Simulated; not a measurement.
Neutral protactinium inside a hard spherical wall (all orbitals vanish at R), configuration held at [Rn] 5f2 6d1 7s2 and not refilled when levels cross. All-electron calculation, scalar-relativistic Kohn-Sham, r2SCAN, spin-polarised, spherical densities, finite nucleus; open shells are filled with parallel spins first (spin-orbit coupling, left out, can overturn this in heavy ions); meta-GGA in the generalised Kohn-Sham scheme; Fermi nuclear charge, rms radius 5.6995 fm. Program: a radial shooting solver on a logarithmic mesh with Libxc functionals. Eigenvalues in eV for spin up, with the zero of energy where the potential of the charges vanishes at infinity; a dash marks a level that is unbound or too diffuse for the functional's potential to be trusted. A positive occupied level is held by the wall or, in an anion where self-interaction has pushed it up, behind a barrier. The pressure on the wall is -dE/dV.

R (bohr) = free: E (hartree) -27193.8328; kinetic (hartree) 31802.071; e(6p) -23.729; e(7s) -4.495; e(6d) -2.735; e(5f) -2.703; e(7p, empty) -1.138; e(7d, empty) -; pressure (GPa) 0
R (bohr) = 20: E (hartree) -27193.8328; kinetic (hartree) 31802.071; e(6p) -23.729; e(7s) -4.495; e(6d) -2.735; e(5f) -2.703; e(7p, empty) -1.137; e(7d, empty) 0.833; pressure (GPa) < 0.0001
R (bohr) = 5: E (hartree) -27193.4165; kinetic (hartree) 31804.046; e(6p) -19.021; e(7s) 2.409; e(6d) 2.357; e(5f) 2.371; e(7p, empty) 11.000; e(7d, empty) 26.708; pressure (GPa) 41.8
R (bohr) = 3.5: E (hartree) -27191.1716; kinetic (hartree) 31813.453; e(6p) -9.243; e(7s) 27.626; e(6d) 16.455; e(5f) 13.528; e(7p, empty) 46.427; e(7d, empty) 76.383; pressure (GPa) 729
R (bohr) = 3: E (hartree) -27188.1269; kinetic (hartree) 31825.264; e(6p) 0.631; e(7s) 55.176; e(6d) 31.105; e(5f) 23.616; e(7p, empty) 81.169; e(7d, empty) 120.03; pressure (GPa) 2390
R (bohr) = 2.5: E (hartree) -27180.3330; kinetic (hartree) 31853.181; e(6p) 22.272; e(7s) 113.94; e(6d) 62.571; e(5f) 42.470; e(7p, empty) 151.32; e(7d, empty) 203.41; pressure (GPa) 9300
R (bohr) = 1.5: E (hartree) -27070.6071; kinetic (hartree) 32198.405; e(6p) 272.61; e(7s) 650.97; e(6d) 371.09; e(5f) 190.43; e(7p, empty) 745.56; e(7d, empty) 846.36; pressure (GPa) 349000

Run times: 7 timed runs behind this took 0.35 to 0.43 s of wall time each (median 0.38 s), on one thread (processor not recorded).
